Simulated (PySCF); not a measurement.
Structure problem from calculated spectra and properties.

Formula: C3H16OSi4.

| Property | Result |
| --- | --- |
| 1H NMR | chemical shifts (computed TMS as zero) by class: 5.50 (2 H), 3.90 (1 H), 3.64 (6 H), 3.03 (1 H), 1.22 (6 H) ppm [GIAO PBE0/pcSseg-1] |
| NMR, other nuclei | isotropic shieldings of nuclei other than C and H, by class: 284 (1 O), 373 (1 Si), 460 (2 Si), 494 (1 Si) ppm [GIAO PBE0/pcSseg-1] |
| Rotational structure | rotational constants A, B, C: 1.211, 0.522, 0.473 GHz [GFN2-xTB] |
| 13C NMR | chemical shifts (computed TMS as zero) by class: 71.0 (1 C), 26.3 (2 C) ppm [GIAO PBE0/pcSseg-1] |
| Dipole | 1.62 D [PBE0/pcSseg-1] |

The electronic properties come from PySCF, for the isolated species, density fitting. Levels stand in brackets. Isolated species at its GFN2-xTB geometry (one conformer only). NMR classes are plain means over equivalent atoms (diastereotopic ones count apart unless rotation or inversion swaps them), as if these changed places fast.

Question: Give a SMILES that accounts for the data.

Answer: Numbering: `[CH3:1][CH:2]([CH3:3])[O:4][SiH2:5][SiH:6]([SiH3:7])[SiH3:8]`. Its formula, C3H16OSi4, gives 0 degrees of unsaturation, so no ring and no π bond. 3 carbons fall into 2 classes; from least to most shielded: sp3 carbon bound to oxygen [C2] (71.0 ppm), methyl carbon [C1/C3] (26.3 ppm, 2 C, up to 3.9 ppm apart in this geometry). Hydrogen classes from least to most shielded: 2 H on an oxygen-bound silicon, Si5 (5.50 ppm), 1 H on an sp3 carbon bound to oxygen, C2 (3.90 ppm), 6 H on 2 SiH3 silicons, Si7/Si8 (3.64 ppm), 1 H on an SiH silicon, Si6 (3.03 ppm), 6 H on 2 methyl carbons, C1/C3 (1.22 ppm, a mean of values up to 0.7 ppm apart in this geometry). The other shieldings belong to: 284 ppm, silyl ether oxygen [O4]; 373 ppm, oxygen-bound silicon [Si5]; 460 ppm, SiH3 silicon [Si7/Si8]; 494 ppm, SiH silicon [Si6]. The optimised geometry has point group C1 and is an asymmetric top. Structure: `CC(C)O[SiH2][SiH]([SiH3])[SiH3]`. The assignments are read from this structure; whether some other isomer fits the data as well wasn't checked.

Shape of the structure used: `[CH3:1][CH:2]([CH3:3])[O:4][SiH2:5][SiH:6]([SiH3:7])[SiH3:8]`: C1–C2–O4–Si5 61°, C2–O4–Si5–Si6 172°, O4–Si5–Si6–Si7 44°.

Timing: the PBE0/pcSseg-1 NMR shielding run behind this (24 atoms in its input) took 75 s (wall time) on one thread (processor not recorded).
